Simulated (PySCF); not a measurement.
**Orbital energies and ionisation energy**

Species: Si(vinyl)(SiH3)3, C₂H₁₂Si₄.
Cartesian coordinates in Å at the PBE0-D3(BJ)/def2-SVP level; atoms count from 1:
```xyz
18
C2H12Si4 angstrom
Si    -0.095    0.182   -0.061
C     -0.057    0.103    1.823
C      0.429   -0.939    2.507
H     -0.447    0.959    2.389
H      0.834   -1.827    2.007
H      0.445   -0.953    3.603
Si     2.096    0.210   -0.897
H      2.827   -1.016   -0.448
H      2.833    1.415   -0.405
H      2.079    0.233   -2.393
Si    -1.207    2.108   -0.801
H     -2.621    2.121   -0.312
H     -1.215    2.141   -2.296
H     -0.519    3.338   -0.297
Si    -1.183   -1.701   -0.937
H     -0.503   -2.952   -0.475
H     -1.140   -1.664   -2.433
H     -2.611   -1.742   -0.495
```

Level: CAM-B3LYP/def2-SVPD (PySCF). Frontier orbitals with their largest atomic shares (Löwdin; up to four atoms above 4 %):

```
orbital  ε (eV)                               main atoms
 HOMO−3  -10.11      C2 28 %, C3 23 %, Si1 12 %, Si7 8 %
 HOMO−2  -10.04     C2 27 %, Si1 21 %, C3 11 %, Si11 7 %
 HOMO−1   -9.07  Si1 30 %, Si11 25 %, Si15 12 %, Si7 8 %
   HOMO   -8.59                                        ?
   LUMO    0.18      C3 27 %, C2 27 %, Si1 13 %, Si7 6 %
 LUMO+1    0.77  Si11 23 %, Si1 18 %, Si15 12 %, Si7 9 %
 LUMO+2    0.85   Si7 22 %, Si15 22 %, Si1 17 %, H9 10 %
```

Question: What vertical ionisation energy does ΔSCF give, and how far is −ε(HOMO) from it?

Answer: ΔSCF: 9.11 eV (879 kJ/mol; threshold wavelength 136 nm); ⟨S²⟩ of the doublet left behind is 0.766, against 0.75 for a pure doublet. −ε(HOMO) is 8.59 eV, 0.52 eV below it. In exact Kohn–Sham theory the two would be equal; CAM-B3LYP (range-separated hybrid) falls short of its own ΔSCF value by 6 %.

Question: On which atoms does the HOMO lie?

Answer: Si1 (silicon bonded to C and 3 Si) 21 %, Si7 (silicon bonded to Si and 3 H) 16 %, C3 (carbon bonded to C and 2 H) 16 %, C2 (carbon bonded to C, Si and H) 15 %, so no atom holds as much as 40 %. The HOMO−1 lies 0.48 eV lower.

Question: What kinetic energy would electrons from this vertical process carry with He II light (40.814 eV)?

Answer: 40.81 − 9.11 = 31.70 eV.

Question: How many of the 10 lowest singlet excitations (vertical TDDFT, same level) lie below the ionisation energy?

Answer: All 10; they run from 6.02 to 7.01 eV.

One conformer (not necessarily the lowest) at the PBE0-D3(BJ)/def2-SVP geometry, without solvent, vibrations or thermal averaging.

Time and hardware: the TDDFT CAM-B3LYP/def2-SVPD run behind this (18 atoms in its input) took 2 min of wall time on one thread of Intel Xeon 6975P-C, with a peak memory of 1.4 GiB. The host was shared, so the time is rough.
